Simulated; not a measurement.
All-electron atom: Tb in [Xe] 4f9 6s2 (the NIST ground configuration). All-electron calculation, scalar-relativistic Kohn-Sham, LDA (Slater exchange, Perdew-Wang correlation), spin-polarised, spherical densities, finite nucleus; open shells are filled with parallel spins first (spin-orbit coupling, left out, can overturn this in heavy ions); Fermi nuclear charge, rms radius 5.06 fm. Program: a radial shooting solver on a logarithmic mesh with Libxc functionals.

Normalised radial functions P(r) = r R(r), r in bohr:

r,5s down,5p up,6s up
0.001226,0.0518,0.0014,0.0152
0.001675,0.0660,0.0024,0.0193
0.002288,0.0830,0.0041,0.0243
0.003125,0.1026,0.0069,0.0300
0.00427,0.1236,0.0117,0.0362
0.005787,0.1430,0.0194,0.0418
0.007905,0.1572,0.0322,0.0460
0.0108,0.1581,0.0522,0.0463
0.01475,0.1352,0.0817,0.0396
0.02016,0.0778,0.1219,0.0227
0.02732,-0.0160,0.1677,-0.0047
0.03732,-0.1371,0.2081,-0.0401
0.05099,-0.2366,0.2136,-0.0692
0.06965,-0.2358,0.1458,-0.0689
0.09516,-0.0707,-0.0156,-0.0204
0.13,0.2075,-0.2193,0.0610
0.1762,0.3685,-0.3126,0.1075
0.2407,0.1698,-0.1429,0.0479
0.3288,-0.3121,0.2405,-0.0934
0.4492,-0.5377,0.4696,-0.1532
0.6137,-0.1056,0.2068,-0.0143
0.8384,0.6395,-0.4008,0.1987
1.136,1.0158,-0.8529,0.2413
1.552,0.8345,-0.8750,0.0268
2.121,0.4167,-0.5713,-0.3022
2.897,0.1255,-0.2467,-0.5256
3.958,0.0209,-0.0676,-0.5344
5.407,0.0016,-0.0104,-0.3688
7.329,0.0001,-0.0008,-0.1719
10.01,0.0000,0.0000,-0.0477
13.68,0.0000,0.0000,-0.0071

5s down: eigenvalue -46.421 eV, 4 radial nodes at r = 0.0261, 0.104, 0.271, 0.642 bohr, <r> = 1.33 bohr, 90 % of the charge inside 1.93 bohr. 5p up: eigenvalue -25.615 eV, 3 radial nodes at r = 0.0928, 0.273, 0.688 bohr, <r> = 1.56 bohr, 90 % of the charge inside 2.31 bohr. 6s up: eigenvalue -3.928 eV, 5 radial nodes at r = 0.0261, 0.103, 0.269, 0.626, 1.59 bohr, <r> = 4.07 bohr, 90 % of the charge inside 6.05 bohr.

The calculation behind this took 0.34 s (wall time) on one thread (processor not recorded).
